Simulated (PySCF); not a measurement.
Isomers of C5H13OPSi.

All values: PBE0/pcSseg-1 (PySCF) at GFN2-xTB geometries, gas phase, one conformer each.

Question: Rank by LUMO energy, lowest first.
A. `[CH3:1][CH2:2]/[CH:3]=[CH:4]/[CH2:5][O:6][SiH2:7][PH2:8]` with C1–C2–C3–C4 0°, C3–C4–C5–O6 120°, C4–C5–O6–Si7 166°, C5–O6–Si7–P8 177°, O6–Si7–P8–H 176° and 83°
B. `[CH3:1][SiH2:2][P:3]1[CH2:4][CH2:5][O:6][CH2:7][CH2:8]1` with C1–Si2–P3–C4 170°, Si2–P3–C4–C5 -157°, P3–C4–C5–O6 65°, C4–C5–O6–C7 -66°, C5–O6–C7–C8 66°
C. `[CH3:1][O:2][CH2:3][P:4]([SiH3:5])[CH:6]1[CH2:7][CH2:8]1` with C1–O2–C3–P4 176°, O2–C3–P4–Si5 -34°, C3–P4–C6–C7 106°
D. `[CH2:1]=[CH:2][CH2:3][P@@:4]([CH3:5])(=[O:6])[CH2:7][SiH3:8]` with C1–C2–C3–P4 98°, C2–C3–P4–C5 52°, C3–P4–C7–Si8 174°
E. `[CH3:1][O:2][SiH:3]1[CH2:4][CH2:5][PH:6][CH2:7][CH2:8]1` with C1–O2–Si3–C4 -178°, O2–Si3–C4–C5 75°, Si3–C4–C5–P6 59°, C4–C5–P6–C7 -62°, C5–P6–C7–C8 63°
F. `[CH3:1][P:2]1(=[O:3])[CH2:4][CH2:5][SiH2:6][CH2:7][CH2:8]1` with C1–P2–C4–C5 180°, P2–C4–C5–Si6 -62°, C4–C5–Si6–C7 53°, C5–Si6–C7–C8 -53°

Answer: D (-0.22 eV), A (0.08 eV), B (0.30 eV), C (0.61 eV), F (0.78 eV), E (0.96 eV).

Question: Rank by HOMO–LUMO gap, lowest first.
A. `[CH2:1]=[CH:2][CH2:3][P@@:4]([CH3:5])(=[O:6])[CH2:7][SiH3:8]` with C1–C2–C3–P4 98°, C2–C3–P4–C5 52°, C3–P4–C7–Si8 174°
B. `[CH3:1][P:2]1(=[O:3])[CH2:4][CH2:5][SiH2:6][CH2:7][CH2:8]1` with C1–P2–C4–C5 180°, P2–C4–C5–Si6 -62°, C4–C5–Si6–C7 53°, C5–Si6–C7–C8 -53°
C. `[SiH3:1][CH2:2][P:3]1[CH2:4][CH2:5][O:6][CH2:7][CH2:8]1` with Si1–C2–P3–C4 -170°, C2–P3–C4–C5 156°, P3–C4–C5–O6 -65°, C4–C5–O6–C7 66°, C5–O6–C7–C8 -66°
D. `[CH3:1][O:2][SiH:3]1[CH2:4][CH2:5][PH:6][CH2:7][CH2:8]1` with C1–O2–Si3–C4 -178°, O2–Si3–C4–C5 75°, Si3–C4–C5–P6 59°, C4–C5–P6–C7 -62°, C5–P6–C7–C8 63°

Answer: A (6.97 eV), C (7.31 eV), D (7.56 eV), B (8.18 eV).

Question: Rank by the lowest Hirshfeld charge on any atom, highest value first.
A. `[SiH3:1][CH2:2][P:3]1[CH2:4][CH2:5][O:6][CH2:7][CH2:8]1` with Si1–C2–P3–C4 -170°, C2–P3–C4–C5 156°, P3–C4–C5–O6 -65°, C4–C5–O6–C7 66°, C5–O6–C7–C8 -66°
B. `[CH2:1]=[CH:2][CH2:3][P@@:4]([CH3:5])(=[O:6])[CH2:7][SiH3:8]` with C1–C2–C3–P4 98°, C2–C3–P4–C5 52°, C3–P4–C7–Si8 174°
C. `[CH3:1][O:2][SiH:3]1[CH2:4][CH2:5][PH:6][CH2:7][CH2:8]1` with C1–O2–Si3–C4 -178°, O2–Si3–C4–C5 75°, Si3–C4–C5–P6 59°, C4–C5–P6–C7 -62°, C5–P6–C7–C8 63°
D. `[CH3:1][O:2][CH2:3][P:4]([SiH3:5])[CH:6]1[CH2:7][CH2:8]1` with C1–O2–C3–P4 176°, O2–C3–P4–Si5 -34°, C3–P4–C6–C7 106°

Answer: D (-0.108 e), A (-0.203 e), C (-0.225 e), B (-0.411 e).

All values together:

```
                     SMILES  μ (D)  HOMO (eV)  LUMO (eV)  lowest IAO charge (e)  highest IAO charge (e)  lowest Hirshfeld charge (e)  highest Hirshfeld charge (e)
    C=CC[P@@](C)(=O)C[SiH3]   3.80      -7.19      -0.22             -0.936 (O)              +1.538 (P)                   -0.411 (O)                    +0.432 (P)
         CP1(=O)CC[SiH2]CC1   3.50      -7.39       0.78             -0.938 (O)              +1.521 (P)                   -0.405 (O)                    +0.436 (P)
C[P@@]1(=O)CCC[C@@H]1[SiH3]   4.15      -7.42       0.65             -0.927 (O)              +1.509 (P)                   -0.405 (O)                    +0.434 (P)
            [SiH3]CP1CCOCC1   0.84      -6.73       0.58             -0.721 (C)             +0.600 (Si)                   -0.203 (C)                   +0.308 (Si)
             CO[SiH]1CCPCC1   2.06      -6.60       0.96             -0.638 (O)             +1.128 (Si)                   -0.225 (O)                   +0.413 (Si)
           CC/C=C/CO[SiH2]P   1.83      -7.37       0.08             -0.646 (O)             +0.843 (Si)                   -0.226 (O)                   +0.337 (Si)
          COCP([SiH3])C1CC1   2.39      -6.72       0.61             -0.384 (O)             +0.419 (Si)                   -0.108 (O)                   +0.231 (Si)
            C[SiH2]P1CCOCC1   0.90      -6.66       0.30             -0.708 (C)             +0.572 (Si)                   -0.212 (C)                   +0.284 (Si)
 O=[P@@H]1CCCC[C@@H]1[SiH3]   4.40      -7.48       0.63             -0.925 (O)              +1.418 (P)                   -0.405 (O)                    +0.397 (P)
     C[Si@H]1CC[P@H](=O)CC1   4.68      -7.35       0.80             -0.933 (O)              +1.420 (P)                   -0.419 (O)                    +0.406 (P)
```

Conformers: `[CH2:1]=[CH:2][CH2:3][P@@:4]([CH3:5])(=[O:6])[CH2:7][SiH3:8]` with C1–C2–C3–P4 98°, C2–C3–P4–C5 52°, C3–P4–C7–Si8 174°; `[CH3:1][P:2]1(=[O:3])[CH2:4][CH2:5][SiH2:6][CH2:7][CH2:8]1` with C1–P2–C4–C5 180°, P2–C4–C5–Si6 -62°, C4–C5–Si6–C7 53°, C5–Si6–C7–C8 -53°; `[CH3:1][P@@:2]1(=[O:3])[CH2:4][CH2:5][CH2:6][C@@H:7]1[SiH3:8]` with C1–P2–C4–C5 103°, P2–C4–C5–C6 33°, C4–C5–C6–C7 -52°, C5–C6–C7–Si8 165°; `[SiH3:1][CH2:2][P:3]1[CH2:4][CH2:5][O:6][CH2:7][CH2:8]1` with Si1–C2–P3–C4 -170°, C2–P3–C4–C5 156°, P3–C4–C5–O6 -65°, C4–C5–O6–C7 66°, C5–O6–C7–C8 -66°; `[CH3:1][O:2][SiH:3]1[CH2:4][CH2:5][PH:6][CH2:7][CH2:8]1` with C1–O2–Si3–C4 -178°, O2–Si3–C4–C5 75°, Si3–C4–C5–P6 59°, C4–C5–P6–C7 -62°, C5–P6–C7–C8 63°; `[CH3:1][CH2:2]/[CH:3]=[CH:4]/[CH2:5][O:6][SiH2:7][PH2:8]` with C1–C2–C3–C4 0°, C3–C4–C5–O6 120°, C4–C5–O6–Si7 166°, C5–O6–Si7–P8 177°, O6–Si7–P8–H 176° and 83°; `[CH3:1][O:2][CH2:3][P:4]([SiH3:5])[CH:6]1[CH2:7][CH2:8]1` with C1–O2–C3–P4 176°, O2–C3–P4–Si5 -34°, C3–P4–C6–C7 106°; `[CH3:1][SiH2:2][P:3]1[CH2:4][CH2:5][O:6][CH2:7][CH2:8]1` with C1–Si2–P3–C4 170°, Si2–P3–C4–C5 -157°, P3–C4–C5–O6 65°, C4–C5–O6–C7 -66°, C5–O6–C7–C8 66°; `[O:1]=[P@@H:2]1[CH2:3][CH2:4][CH2:5][CH2:6][C@@H:7]1[SiH3:8]` with O1–P2–C3–C4 -176°, P2–C3–C4–C5 56°, C3–C4–C5–C6 -65°, C4–C5–C6–C7 67°; `[CH3:1][Si@H:2]1[CH2:3][CH2:4][P@H:5](=[O:6])[CH2:7][CH2:8]1` with C1–Si2–C3–C4 173°, Si2–C3–C4–P5 -58°, C3–C4–P5–O6 -173°, C4–P5–C7–C8 -59°.

Cost: 10 timed runs behind this (PBE0/pcSseg-1 NMR shielding; inputs of 21 atoms) needed 39 s to 1.9 min of wall time each (median 47 s), on one thread of various Arm Neoverse and Intel Xeon processors (where recorded). Some hosts were shared, so the times are rough.
